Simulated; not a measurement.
Reactions of CH₈GeOSi, SMILES `O[SiH2][CH2][GeH3]`.

Calculated with an electronic-structure code (gas phase, PBE0-D4/def2-TZVP geometries, no zero-point term in ΔE). CCSD(T)/CBS is the MP2 limit (def2-TZVPP, def2-QZVPP) plus CCSD(T) − MP2 in def2-TZVPP, frozen cores. This one scheme is used for every species, atoms too. For atomizations the MP2-based limit and the directly extrapolated one differ by several kJ/mol either way, and by 10 to 25 for some Ge, Se and Sn compounds, so smaller differences from it don't rank the levels. Functionals use def2-TZVPP. No spin–orbit coupling; open shells (•) take unrestricted orbitals. Spin–orbit coupling would lower the free atoms: a little for C, O, Si; clearly for Ge. For Ge outer-core shells are correlated without core-valence functions, so the limit isn't a true one: a few kJ/mol of doubt a bond, and 10 to 20 or more in all where bonds break to atoms. Scalar relativity is left out up to krypton. Each species was taken in one conformer, which may not be the lowest.

```tsv
reaction	PBE0-D4 (eV)
`O[SiH2][CH2][GeH3]` → `[OH]`• + `[SiH2][CH2][GeH3]`•	5.36
`O[SiH2][CH2][GeH3]` + `O[SiH2]S` → `O[SiH2][S][GeH3]` + `C[SiH2]O`	-0.60
`O[SiH2][CH2][GeH3]` + `OBF` → `O[SiH2]OBF` + `[CH3][GeH3]`	-0.94
`O[SiH2][CH2][GeH3]` → `[CH2][SiH2]O`• + `[GeH3]`•	3.46
`O[SiH2][CH2][GeH3]` → `O[CH2][GeH3]` + `[SiH2]`	4.63
`O[SiH2][CH2][GeH3]` + H₂O → `OC[SiH2]O` + GeH₄	1.08
`O[SiH2][CH2][GeH3]` + CH₄ → `C[SiH2][CH2][GeH3]` + H₂O	0.95
`O[SiH2][CH2][GeH3]` → C• + Ge• + 8 H• + O• + Si•	40.67
`O[SiH2][CH2][GeH3]` + `F[SiH3]` → `F[SiH2][CH2][GeH3]` + `O[SiH3]`	-0.02
`O[SiH2][CH2][GeH3]` → `C[SiH2][GeH2][OH]`	0.43
```

Q: Give the CCSD(T)/CBS values in the same order. (An estimate is asked.)

A: the program gave: 5.67, -0.55, -1.01, 3.66, 4.64, 1.20, 1.00, 41.34, -0.01, 0.57 eV.

Largest T1 diagnostic: 0.014, for `[SiH2]`.

Wall-clock times of runs on species here (2 to 14 atoms): PBE0-D4/def2-TZVPP single point (22 runs), 0.2 to 11 s each on 2 to 4 threads, plus one NVIDIA H100 GPU for one of the runs; PBE0-D4/def2-TZVP vibrational analysis (19 runs), 0.8 s to 5.6 min each on 2 to 4 threads. They ran on various AMD EPYC, Arm Neoverse and Intel Xeon processors (where recorded). Some hosts and some GPUs were shared with other jobs. The program was a development build.
